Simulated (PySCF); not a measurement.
**How methods differ on the ionisation energy of Rn**

Rn [Rn] (1S) → Rn⁺ [Xe] 4f14 5d10 6s2 6p5 (2P), as a difference of total energies. All numbers are calculated (PySCF 2.14, scalar relativity by spin-free X2C-1e, in ANO-RCC-VTZP). Correlated levels: valence and next inner shell: [Kr] 4d10 4f14 frozen. The calculations carry no spin-orbit coupling.

| method | ionisation energy (eV) |
| --- | --- |
| UHF | 10.790 |
| MP2 (valence and next inner shell) | 11.808 |
| SCS-MP2 (valence and next inner shell) | 11.695 |
| CCSD (valence and next inner shell) | 11.642 |
| CCSD(T) (valence and next inner shell) | 11.689 |

Problem. How much does correlation contribute at CCSD(T) (valence and next inner shell)?

Solution. 11.689 − (10.790) = 0.899 eV, measured against UHF.

A first-order spin-orbit estimate (lowest level to lowest level, LS coupling) adds -1.108 eV.

Errors of the correlated levels include the incompleteness of this basis and the frozen core.

For comparison: 10.748 eV (measured; NIST Atomic Spectra Database, ionization energies).
